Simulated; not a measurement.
Calculated with an electronic-structure code (gas phase, PBE0-D4/def2-TZVP geometries, no zero-point term in ΔE). CCSD(T)/CBS adds triple-zeta CCSD(T) − MP2 to the extrapolated MP2 energy (def2 sets, frozen cores). Functionals use def2-TZVPP. B3LYP here is the variant with VWN-RPA as its local correlation; programs differ in this. One conformer a species, not always the lowest.

Reaction (ligand exchange at a B–C bond): `BCC1CO1` + `FC1N[SiH2]1` → `BN1[SiH2]C1F` + `CC1CO1`

| level | ΔE (kcal/mol) | difference from CCSD(T)/CBS |
| --- | --- | --- |
| PBE-D4 | -31.9 | 0.0 |
| ωB97X-V | -31.4 | 0.5 |
| r2SCAN | -32.1 | -0.2 |
| B3LYP | -32.8 | -0.9 |
| HF/def2-TZVPP | -32.6 | -0.7 |
| CCSD/def2-TZVPP | -32.3 | -0.4 |
| CCSD(T)/def2-TZVPP | -32.6 | -0.7 |
| SCS-MP2/def2-QZVPP | -32.5 | -0.6 |
| HF/CBS(def2) | -32.5 | -0.6 |
| CCSD/CBS(def2) | -31.6 | 0.3 |
| CCSD(T)/CBS | -31.9 | 0 |

Largest T1 diagnostic among the species: 0.014.

CCSD(T)/CBS has its own doubt, a few kJ/mol and more with outer-core shells, so smaller differences from it don't rank the levels.

Wall times of runs on species here (8 to 12 atoms): PBE-D4/def2-TZVPP single point (4 runs), 2.2 to 4.4 s each on 2 to 4 threads; PBE0-D4/def2-TZVP vibrational analysis (2 runs), 98 s to 3.2 min each on 2 threads. The processor was Arm Neoverse V1 (where recorded). Some hosts were shared, and the program was a development build.
